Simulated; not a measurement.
CH6OSeSi can be A, `CO[SiH2][SeH]`, or B, `C[Se][SiH2]O`.

Calculated with an electronic-structure code (gas phase, PBE0-D4/def2-TZVP geometries, no zero-point term in ΔE). CCSD(T)/CBS is the MP2 limit (def2-TZVPP, def2-QZVPP) plus CCSD(T) − MP2 in def2-TZVPP, frozen cores. DFT in def2-TZVPP. B3LYP here is the variant with VWN-RPA as its local correlation; programs differ in this. For Se outer-core shells are correlated without core-valence functions, which leaves a few kJ/mol of doubt a bond. Scalar relativity is left out up to krypton. One conformer a species, not always the lowest.

Which is lower in electronic energy at CCSD(T)/CBS, and by how much? (Estimate.)

The program gave: B, by 50.2 kJ/mol.

Give E(B) − E(A) in kJ/mol with CCSD(T)/def2-TZVPP, B3LYP-D4, B3LYP, ωB97M-V, PBE-D4, B2PLYP, HF/def2-TZVPP. (Estimate.)

The calculation gave: CCSD(T)/def2-TZVPP -48.0, B3LYP-D4 -44.4, B3LYP -41.8, ωB97M-V -46.5, PBE-D4 -49.0, B2PLYP -46.1, HF/def2-TZVPP -34.2. None reverses the order clearly.

Largest T1 diagnostic: 0.010.

In def2-TZVPP, CCSD(T) changes the Hartree–Fock value by −13.8 kJ/mol (the triples alone add −2.0 kJ/mol) and MP2 changes it by −21.3 kJ/mol.

Wall-clock times of runs on species here (10 atoms): PBE-D4/def2-TZVPP single point (2 runs), 2 to 2.3 s each; PBE0-D4/def2-TZVP vibrational analysis, 2.2 min. They ran on 4 threads of Arm Neoverse V1 or Arm Neoverse V2. The hosts were shared, so the times are rough. The program was a development build.
